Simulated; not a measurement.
Consider the ligand exchange at the Si–O bond: `C[SiH2]OCO` + `[NH2][ZnH]` → `C[SiH2][NH][ZnH]` + `OCO`.

Calculated with an electronic-structure code (gas phase, PBE0-D4/def2-TZVP geometries, no zero-point term in ΔE). CCSD(T)/CBS is the MP2 limit (def2-TZVPP, def2-QZVPP) plus CCSD(T) − MP2 in def2-TZVPP, frozen cores. This one scheme is used for every species. Functionals use def2-TZVPP. B3LYP here is the variant with VWN-RPA as its local correlation; programs differ in this. Scalar relativity is left out up to krypton. One conformer a species, not always the lowest.

```csv
level,ΔE (kJ/mol)
PBE-D4,20.4
PBE0-D4,19.3
B2PLYP,25.9
r2SCAN,23.9
B3LYP,27.7
CCSD/def2-TZVPP,22.2
CCSD(T)/def2-TZVPP,21.2
MP2/def2-QZVPP,22.2
```

What does CCSD(T)/CBS give? (Estimate.)

The program gave: +22.1 kJ/mol. The listed levels differ from it by -1.7, -2.8, 3.8, 1.8, 5.6, 0.1, -0.9, 0.1 kJ/mol.

Largest T1 diagnostic among the species: 0.016.

In def2-TZVPP, CCSD(T) changes the Hartree–Fock value by −6.4 kJ/mol (the triples alone add −1.0 kJ/mol) and MP2 by −6.1 kJ/mol.

Wall-clock times of runs on species here: CCSD(T)/def2-TZVPP single point (2 runs), 12 s to 3.5 min each. They ran on 2 to 4 threads of AMD EPYC 7R13 or Arm Neoverse V2. Shared hosts; development build.
